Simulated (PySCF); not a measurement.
PBE0-D3(BJ)/def2-SVP geometry optimisation, IEF-PCM water with PySCF 2.14 and geomeTRIC: trans-[RuCl2(CN)4]4-, charge -4, multiplicity 1. Start (model start, shaken):

```
11

Ru    0.0000    0.0045   -0.0041
Cl   -0.0134   -0.0068    2.3151
Cl    0.0009    0.0201   -2.3374
C     2.0107    0.0073    0.0053
N     3.1866   -0.0140   -0.0004
C    -2.0096   -0.0202   -0.0069
N    -3.2135   -0.0193   -0.0276
C    -0.0035    2.0010    0.0041
N     0.0024    3.1822   -0.0377
C    -0.0081   -2.0207    0.0017
N    -0.0230   -3.1922   -0.0147
```

```
step  E − E(start) / kcal mol⁻¹  largest force / Eh bohr⁻¹
   0                       0.00                    0.05293
   1                      -7.50                    0.00445
   2                      -7.62                    0.00255
   3                      -7.67                    0.00131
   4                      -7.69                    0.00021
   5                      -7.69                    0.00019
```

The optimisation met its thresholds. End point:

```
11

Ru   -0.0056   -0.0042   -0.0059
Cl   -0.0166   -0.0008    2.4897
Cl    0.0040   -0.0081   -2.5017
C     2.0195   -0.0016   -0.0004
N     3.1979   -0.0041    0.0011
C    -2.0304   -0.0097   -0.0149
N    -3.2087   -0.0127   -0.0230
C    -0.0102    2.0209   -0.0117
N    -0.0127    3.1993   -0.0208
C    -0.0032   -2.0294   -0.0061
N    -0.0046   -3.2077   -0.0088
```

Metal–donor distances, start → end: Cl2 2.319 → 2.496 Å, Cl3 2.333 → 2.496 Å, C4 2.011 → 2.025 Å, C6 2.010 → 2.025 Å, C8 1.997 → 2.025 Å, C10 2.025 → 2.025 Å.

No frequencies were computed, so the end point may be a saddle point.

The job took 3.5 min on one thread of Arm Neoverse V2 (shared host), with 179 basis functions and a peak of 1.4 GiB, launched as `OMP_NUM_THREADS=1 python lf_run.py task.json out`.
